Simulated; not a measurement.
The gradient vanishes at this geometry of SiCH4 (point group Cs).

```xyz
6

Si    -0.0411     0.0000    -0.4547
C     -0.2588     0.0000     1.3976
H      1.2700     0.0000    -1.1909
H     -0.8344     1.2127    -0.8605
H     -0.8344    -1.2127    -0.8605
H      0.6988     0.0000     1.9689
```
Charge 0, spin multiplicity 1.

Task: Is this stationary point a minimum or a saddle point for PBE/def2-TZVP, restricted as run? Give the evidence from the Hessian.

Result: First-order saddle, 325i cm⁻¹. Harmonic wavenumbers (cm⁻¹): 325i, 476, 643, 700, 769, 807 (the lowest ones). The lowest imaginary mode moves mainly H6, H4, H5. Stepping along it and relaxing lowers the energy by 74.1 kcal/mol: the atoms rearrange to a network that is planar, 5 bonds (1 C with 3 neighbours, 1 Si with 3 neighbours), SMILES C=[SiH2], and the point group is then C2v (minimum). At the first point: The multiplicity was held at 1; other spin states were not compared, and one may lie lower.
